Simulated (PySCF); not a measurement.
A species of formula C6H10O2Si has this rotational fingerprint, computed with PBE0/pcSseg-1 in PySCF (dipole) on a GFN2-xTB geometry, gas phase:

| Item | Value |
| --- | --- |
| Rotational constants | A = 2195, B = 1155, C = 948.1 MHz |
| Dipole components | \|μa\| = 1.13 D, \|μb\| = 0.83 D, \|μc\| = 0.59 D |
| Inertial defect | -134.86 u·Å² |
| κ | -0.67 |

Question: Which candidate fits, each taken in the one conformer that was computed?
A. `[CH2:1]=[C:2]1[CH2:3][O:4][C@H:5]([CH:6]=[O:7])[CH2:8][SiH2:9]1` with O4–C5–C6–O7 -146°, C1–C2–C3–O4 127°, C2–C3–O4–C5 67°, C3–O4–C5–C6 59°, O4–C5–C8–Si9 55°
B. `[CH3:1][CH2:2][C@@H:3]([SiH3:4])[C:5](=[C:6]=[O:7])[CH:8]=[O:9]` with C1–C2–C3–Si4 159°, C2–C3–C5–C6 24°, C3–C5–C8–O9 7°
C. `[CH2:1]=[C:2]1[O:3][SiH2:4][CH2:5][CH:6]=[CH:7][C@@H:8]1[OH:9]` with C7–C8–O9–H 43°, C1–C2–O3–Si4 -174°, C2–O3–Si4–C5 -52°, O3–Si4–C5–C6 7°, Si4–C5–C6–C7 37°
D. `[CH3:1][C:2](=[O:3])[O:4][SiH:5]1[CH2:6][CH:7]=[CH:8][CH2:9]1` with C1–C2–O4–Si5 178°, C2–O4–Si5–C6 174°
E. `[CH2:1]=[C:2]1[SiH2:3][O:4][C@H:5]([O:6][CH3:7])[C:8]1=[CH2:9]` with O4–C5–O6–C7 64°, C1–C2–Si3–O4 179°, C2–Si3–O4–C5 17°, Si3–O4–C5–O6 93°, O4–C5–C8–C9 -156°

Answer: A. It is C=C1CO[C@H](C=O)C[SiH2]1, an asymmetric top, point group C1. The candidates at the same level (rigid rotor, commonest isotopes):

```json
{"SMILES": "CC[C@@H]([SiH3])C(=C=O)C=O", "A (MHz)": "1736", "B (MHz)": "1172", "C (MHz)": "741.3", "μa (D)": "2.50", "μb (D)": "0.28", "μc (D)": "0.41", "Δ (u·Å²)": "-40.60", "point group": "C1", "rotor": "asymmetric top"}
{"SMILES": "C=C1O[SiH2]CC=C[C@@H]1O", "A (MHz)": "2012", "B (MHz)": "1467", "C (MHz)": "1149", "μa (D)": "1.31", "μb (D)": "2.88", "μc (D)": "0.45", "Δ (u·Å²)": "-155.73", "point group": "C1", "rotor": "asymmetric top"}
{"SMILES": "C=C1[SiH2]O[C@H](OC)C1=C", "A (MHz)": "2012", "B (MHz)": "1274", "C (MHz)": "894.3", "μa (D)": "0.37", "μb (D)": "0.27", "μc (D)": "0.07", "Δ (u·Å²)": "-82.87", "point group": "C1", "rotor": "asymmetric top"}
{"SMILES": "CC(=O)O[SiH]1CC=CC1", "A (MHz)": "3295", "B (MHz)": "816.6", "C (MHz)": "739.5", "μa (D)": "0.15", "μb (D)": "1.63", "μc (D)": "0.84", "Δ (u·Å²)": "-88.81", "point group": "C1", "rotor": "near-prolate asymmetric top"}
{"SMILES": "C=C1CO[C@H](C=O)C[SiH2]1", "A (MHz)": "2195", "B (MHz)": "1155", "C (MHz)": "948.1", "μa (D)": "1.13", "μb (D)": "0.83", "μc (D)": "0.59", "Δ (u·Å²)": "-134.86", "point group": "C1", "rotor": "asymmetric top"}
```

`C=C1O[SiH2]CC=C[C@@H]1O` has B 27 % too high; `C=C1[SiH2]O[C@H](OC)C1=C` has B 10 % too high; `CC[C@@H]([SiH3])C(=C=O)C=O` has C 22 % too low; `CC(=O)O[SiH]1CC=CC1` has A 50 % too high. No structure here is proved a minimum.

Time and hardware: 5 timed runs behind this (PBE0/pcSseg-1 NMR shielding; inputs of 19 atoms) took 40 s to 2.7 min of wall time each (median 56 s), on one thread of various Arm Neoverse and Intel Xeon processors. The hosts were shared with other jobs.
